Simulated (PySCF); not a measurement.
Geometry (Å), atoms numbered from 1 in this order:
```xyz
19

C    -1.332    2.139   -1.066
C    -1.045    1.120   -0.475
C    -0.700   -0.072    0.244
C    -1.456   -1.181    0.273
C    -2.770   -1.332   -0.404
F    -2.781   -2.474   -1.172
O     0.431   -0.013    1.008
C     1.645    0.184    0.401
C     1.858    0.013   -0.907
C     2.666    0.577    1.412
H    -1.582    3.042   -1.592
H    -1.087   -2.026    0.861
H    -2.988   -0.462   -1.046
H    -3.580   -1.421    0.344
H     1.064   -0.300   -1.588
H     2.852    0.186   -1.318
H     2.721   -0.182    2.208
H     3.655    0.686    0.952
H     2.382    1.528    1.890
```

PySCF 2.14.0 with density-fitted response routines calculation with shielding tensors at PBE0/pcSseg-1 (GIAO) and geometry: PBE0-D3(BJ)/def2-SVP; equivalent nuclei averaged, no solvent, a single conformation, relativity neglected.

References, each an isolated molecule treated in the same way: TMS for ¹³C (σ = 184.41 ppm).

**Question.** Do the ¹³C shifts follow the atomic charges (in e)? Tabulate both.

**Answer.** 
| atoms | hybridisation | δ (ppm) | σ para (ppm) | Hirshfeld | IAO | Mulliken | ESP-fitted |
| --- | --- | --- | --- | --- | --- | --- | --- |
| C8 | sp2 | 164.1 | -235 | +0.08 | +0.22 | -0.04 | +0.55 |
| C3 | sp2 | 141.0 | -209 | +0.08 | +0.18 | +0.11 | +0.06 |
| C4 | sp2 | 133.6 | -206 | -0.05 | -0.17 | -0.21 | -0.21 |
| C9 | sp2 | 94.3 | -167 | -0.15 | -0.41 | -0.17 | -0.78 |
| C1 | sp | 93.3 | -169 | -0.08 | -0.20 | -0.36 | -0.45 |
| C5 | sp3 | 80.7 | -138 | +0.02 | +0.04 | +0.25 | +0.13 |
| C2 | sp | 77.1 | -150 | -0.05 | -0.06 | +0.30 | +0.13 |
| C10 | sp3 | 22.4 | -84 | -0.12 | -0.42 | -0.19 | -0.63 |

Correlation coefficients of δ with charge over these carbons: Hirshfeld +0.66, IAO +0.70, Mulliken +0.02, ESP-fitted +0.59; with the paramagnetic shielding -0.99. Among the 4 sp2 carbons alone: Hirshfeld +0.91, IAO +0.92, Mulliken +0.48, ESP-fitted +0.99. With so few points, grouped by hybridisation, these coefficients are fragile. Charge is one influence among several: hybridisation and low-lying excitations act through the paramagnetic term.

Shifts are as computed. Against solution values, carbons near 30 ppm lie about +2 ppm off and those near 130 ppm about +5 ppm. Of 1309 compounds with measured shifts, 239 miss one by over three times the rms of a fit or turn the order of signals round; such compounds aren't used in these exercises.

Cost: the PBE0/pcSseg-1 NMR shielding run behind this (19 atoms in its input) took 76 s on one thread of Arm Neoverse N1, with a peak memory of 1 GiB. The host was shared, so the time is rough.
